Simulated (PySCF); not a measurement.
Spin states and ions at one geometry of [Ra(H2O)]2+

PySCF 2.14.0, RKS TPSS, Ra CRENBL with ECP78, O def2-SVP, H def2-SVP; non-relativistic Hamiltonian with scalar-relativistic core potentials where named; density fitting; no spin-orbit coupling; singlets restricted, open shells unrestricted. The geometry is relaxed for charge +2, singlet, vacuum:

```xyz
4

Ra    0.0000    0.0000   -0.1135
O     0.0000    0.0000    2.5673
H     0.7686    0.0000    3.1806
H    -0.7686    0.0000    3.1806
```

Energies count from the relaxed state; an electron taken off or put on is at rest in vacuum. Charges and spins are Mulliken's.

Task: Order these states by energy, lowest first.
A. charge +2, singlet, vacuum
B. charge +2, triplet, vacuum
C. charge +1, doublet, vacuum
D. charge +3, doublet, vacuum

Result: C (-8.91 eV), A (0.00 eV), B (8.31 eV), D (22.54 eV).

Task: How do charge and spin on the first atom follow?

Result: 
```
                     state  spin squared  charge on Ra1 (e)  spin on Ra1 (e)  dipole about the centre of mass (D)
charge +2, singlet, vacuum          0.00               1.82             0.00                                 2.45
charge +2, triplet, vacuum          2.00               1.33             0.61                                 5.06
charge +3, doublet, vacuum          0.75               1.96             0.00                                13.02
charge +1, doublet, vacuum          0.75               0.86             0.99                                 2.81
```

With an electron taken off (doublet) the charges change, summed by element, by Ra +0.14 e, O +0.64 e, H +0.23 e. The vertical ionisation energy is 22.54 eV, against −ε(HOMO) = 17.34 eV of the relaxed state. The level lies 5.2 eV too high, as is usual for semilocal functionals and global hybrids, which keep a self-interaction error.

With an electron put on (doublet) the charges change, summed by element, by Ra -0.96 e, O +0.03 e, H -0.07 e. The vertical electron affinity is 8.91 eV, against −ε(LUMO) = 10.97 eV of the relaxed state.

Open shells may have lower solutions than those found.

No frequency check is given that shows the relaxed geometry to be a minimum.

Cost: 5 timed runs behind this (inputs of 4 atoms) took 1.6 to 17 s of wall time each (median 2.5 s), on 2 threads of Arm Neoverse V1. The hosts were shared with other jobs.
